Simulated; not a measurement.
`N#[C][Ge]([F])([F])[Cl]` + HBr → `[F][Ge]([F])([Cl])[Br]` + `C#N` at 600 K and 1 bar (ligand exchange at a Ge–C bond).

Gas-phase electronic energies from the program, PBE0-D4/def2-TZVP geometries. CBS: MP2 limit from def2 TZ/QZ plus the TZ coupled-cluster correction, frozen cores. This one scheme is used for every species. For Br, Ge outer-core shells are correlated without core-valence functions, which leaves a few kJ/mol of doubt a bond. Scalar relativity is left out up to krypton.

```tsv
species	CCSD(T)/CBS energy (Eh)	H − E (kJ/mol)	S (J/(mol·K))
`N#[C][Ge]([F])([F])[Cl]`	-2828.32527	93.7	440.1
HBr	-2573.91920	33.5	219.1
`[F][Ge]([F])([Cl])[Br]`	-5308.95213	68.6	426.7
`C#N`	-93.32098	64.3	228.4
```

H − E and S are ideal-gas, rigid-rotor, harmonic terms from PBE0-D4/def2-TZVP. 1 Eh = 2625.50 kJ/mol, R = 8.31446 J/(mol·K).

**Question.** By hand: ΔE, ΔH, ΔS and ΔG.

**Answer.** ΔE = (-5308.95213) + (-93.32098) − (-2828.32527) − (-2573.91920) = -0.02864 Eh = -75.2 kJ/mol. Δ(H − E) = 68.6 + 64.3 − 93.7 − 33.5 = 5.7, so ΔH = -69.5 kJ/mol. ΔS = 426.7 + 228.4 − 440.1 − 219.1 = -4.1 J/(mol·K). ΔG = -69.5 − 600 × (-4.1)/1000 = -67.0 kJ/mol.

**Question.** By hand: the equilibrium constant, and the temperature at which ΔG would vanish if ΔH and ΔS stayed fixed.

**Answer.** log₁₀ K = −ΔG/(RT ln 10) = 5.8. ΔG = 0 at ΔH/ΔS = 16951 K, far beyond where these terms or the molecules hold.

The number of gas molecules stays the same, so ΔS is small and ΔH decides. A doubt of 5 kJ/mol in ΔE shifts log₁₀ K by 0.4 here. These are equilibria of isolated gas molecules and say nothing of rates. Largest T1 diagnostic: 0.014 (customary marks: 0.02 for closed shells, 0.045 for open ones).

Wall times of runs on species here (2 to 6 atoms): PBE0-D4/def2-TZVP relaxation (4 runs), 1.3 to 16 s each; PBE0-D4/def2-TZVP vibrational analysis (4 runs), 3.5 to 58 s each. They ran on 2 to 4 threads of AMD EPYC 7R13 or Intel Xeon 6975P-C (where recorded). Some hosts were shared, so the times are rough. The program was a development build.
